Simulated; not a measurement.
Consider the cleavage of the Si–Sb bond: `[SiH3][SbH][Cl]` + `B/C=C/O` → `B/C=C/O[SiH3]` + `[Cl][SbH2]`.

Program: an electronic-structure code. Geometries: PBE0-D4/def2-TZVP. ΔE: electronic, gas phase. CBS: MP2 limit from def2 TZ/QZ plus the TZ coupled-cluster correction, frozen cores. This one scheme is used for every species. Double bonds are as drawn, so ΔE can hold a change between cis and trans. Functionals use def2-TZVPP. B3LYP here is the variant with VWN-RPA as its local correlation; programs differ in this. def2 core potentials past Kr. For Sb outer-core shells are correlated without core-valence functions, which leaves a few kJ/mol of doubt a bond. Each species was taken in one conformer, which may not be the lowest.

| level | ΔE (kJ/mol) | difference from CCSD(T)/CBS |
| --- | --- | --- |
| PBE-D4 | -16.5 | 19.1 |
| r2SCAN-D4 | -31.7 | 3.9 |
| PBE0-D4 | -22.1 | 13.5 |
| B3LYP-D4 | -37.9 | -2.3 |
| ωB97X-V | -38.3 | -2.7 |
| ωB97M-V | -38.2 | -2.6 |
| B2PLYP | -42.4 | -6.8 |
| PBE | -17.9 | 17.7 |
| r2SCAN | -31.6 | 4.0 |
| PBE0 | -23.4 | 12.2 |
| B3LYP | -40.5 | -4.9 |
| HF/def2-TZVPP | -59.9 | -24.3 |
| MP2/def2-TZVPP | -40.9 | -5.3 |
| SCS-MP2/def2-TZVPP | -48.3 | -12.7 |
| CCSD/def2-TZVPP | -45.0 | -9.4 |
| CCSD(T)/def2-TZVPP | -41.9 | -6.3 |
| HF/def2-QZVPP | -61.8 | -26.2 |
| MP2/def2-QZVPP | -38.0 | -2.4 |
| SCS-MP2/def2-QZVPP | -45.4 | -9.8 |
| HF/CBS(def2) | -62.1 | -26.5 |
| MP2/CBS(def2) | -34.6 | 1.0 |
| CCSD/CBS(def2) | -38.7 | -3.1 |
| CCSD(T)/CBS | -35.6 | 0 |

Largest T1 diagnostic among the species: 0.013.

In def2-TZVPP, CCSD(T) changes the Hartree–Fock value by +18.0 kJ/mol (the triples alone add +3.1 kJ/mol) and MP2 changes it by +19.0 kJ/mol. From PBE to PBE0 (25 % exact exchange), in def2-TZVPP and without D4, ΔE moves by −5.5 kJ/mol.

CCSD(T)/CBS has its own doubt, a few kJ/mol and more with outer-core shells, so smaller differences from it don't rank the levels.

Wall-clock times of runs on species here (4 to 12 atoms): PBE-D4/def2-TZVPP single point (4 runs), 0.85 to 2.5 s each on 2 to 4 threads; B97M-V/def2-TZVPP single point (2 runs), 2.5 to 2.8 s each on 2 to 4 threads; CCSD(T)/def2-TZVPP single point (4 runs), 2.2 s to 2.7 min each on 2 to 4 threads, plus one NVIDIA H100 GPU for one of the runs; PBE0-D4/def2-TZVP vibrational analysis (2 runs), 16 to 32 s each on 2 to 4 threads. They ran on various AMD EPYC and Arm Neoverse processors (where recorded). Some hosts and some GPUs were shared with other jobs. The program was a development build.
